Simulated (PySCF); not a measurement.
A PySCF script (with the pyscf-properties extension) for the NMR shieldings of `InChI=1S/C8H13PS/c1-8(2,3)9-7-5-4-6-10-7/h4-6,9H,1-3H3`, on a GFN2-xTB geometry:

```python
import basis_set_exchange as bse
import numpy as np
from pyscf import gto, dft
from pyscf.prop import nmr

atoms = """
C    -0.876187    0.488144    1.708101
C    -1.337353    0.256756    0.270854
C    -2.765945    0.770878    0.089402
C    -1.262980   -1.226501   -0.076902
P    -0.257345    1.318922   -0.870701
C     1.301280    0.396489   -0.838808
C     2.344747    0.600361    0.019291
C     3.448029   -0.240012   -0.235822
C     3.242461   -1.061450   -1.297212
S     1.696298   -0.832161   -2.005209
H    -1.516597   -0.053111    2.402878
H    -0.917044    1.547790    1.955962
H     0.146906    0.140901    1.844776
H    -3.444772    0.245730    0.759683
H    -3.104704    0.614759   -0.933804
H    -2.821073    1.836028    0.309500
H    -1.527233   -1.399325   -1.119141
H    -1.957204   -1.785634    0.549321
H    -0.262769   -1.619094    0.094417
H    -0.716341    0.712076   -2.048257
H     2.319373    1.334203    0.806023
H     4.355763   -0.228634    0.341161
H     3.907937   -1.790132   -1.715434
"""
names = dict.fromkeys(["C", "P", "S", "H"], "pcSseg-1")
basis = {el: gto.basis.parse(bse.get_basis(n, elements=[el], fmt="nwchem")) for el, n in names.items()}
mol = gto.M(atom=atoms, basis=basis, charge=0, verbose=0)
mf = dft.RKS(mol, xc="PBE0")
mf.grids.level = 2
mf.grids.alignment = dft.numint.BLKSIZE   # the property module wants whole blocks of grid points
mf.conv_tol = 1e-9
mf.kernel()

calc = nmr.RKS(mf)   # GIAO
C = mf.mo_coeff
Co = C[:, mf.mo_occ > 0]
resp = mf.gen_response(singlet=True, hermi=2)
def vind(x):   # induced exchange potential for any number of trial vectors
    d = np.einsum("pi,xij,qj->xpq", C, 2 * x.reshape(-1, C.shape[1], Co.shape[1]), Co, optimize=True)
    return np.einsum("xpq,pi,qj->xij", resp(d - d.transpose(0, 2, 1)), C, Co, optimize=True).ravel()
mo1, _ = nmr.rhf.solve_mo1(calc, with_cphf=vind)
sigma = calc.kernel(mo1)
for i, s in enumerate(sigma):   # ppm
    w = np.linalg.eigvalsh((s + s.T) / 2)
    print("%2d %-2s iso %8.1f  s11 %8.1f  s22 %8.1f  s33 %8.1f" % (i, mol.atom_pure_symbol(i), w.mean(), *w))
```

Problem. Give the expected output.

Solution. 
```
 0 C  iso    159.1  s11    143.9  s22    148.9  s33    184.7
 1 C  iso    153.0  s11    146.5  s22    150.6  s33    162.0
 2 C  iso    156.3  s11    140.6  s22    141.5  s33    187.0
 3 C  iso    151.9  s11    131.3  s22    145.5  s33    178.8
 4 P  iso    368.0  s11    295.5  s22    349.3  s33    459.3
 5 C  iso     41.4  s11    -35.6  s22     18.3  s33    141.6
 6 C  iso     46.3  s11    -42.8  s22     38.2  s33    143.5
 7 C  iso     54.4  s11    -26.3  s22     42.0  s33    147.4
 8 C  iso     48.1  s11    -37.5  s22     42.0  s33    139.8
 9 S  iso    236.5  s11     75.4  s22    289.1  s33    344.9
10 H  iso     30.9  s11     26.8  s22     28.2  s33     37.7
11 H  iso     30.5  s11     27.0  s22     27.4  s33     37.2
12 H  iso     30.5  s11     24.5  s22     31.5  s33     35.4
13 H  iso     30.5  s11     26.6  s22     27.4  s33     37.5
14 H  iso     30.6  s11     26.1  s22     28.6  s33     37.1
15 H  iso     30.3  s11     26.3  s22     28.0  s33     36.8
16 H  iso     30.7  s11     26.2  s22     29.3  s33     36.4
17 H  iso     30.7  s11     26.3  s22     28.3  s33     37.4
18 H  iso     30.5  s11     25.1  s22     32.0  s33     34.5
19 H  iso     27.7  s11     22.9  s22     28.9  s33     31.3
20 H  iso     24.4  s11     20.8  s22     23.1  s33     29.3
21 H  iso     24.5  s11     21.2  s22     24.9  s33     27.2
22 H  iso     24.4  s11     21.4  s22     23.7  s33     28.1
```

These numbers come from an equivalent density-fitted implementation of the same equations, which agrees with the script to about 0.01 ppm for H and up to a few tenths of a ppm for heavy atoms, so last digits may differ.

Size and cost of the density-fitted run: 249 basis functions, 64 s wall time on 1 thread of an Arm Neoverse V1, shared host; peak memory 1.2 GiB.
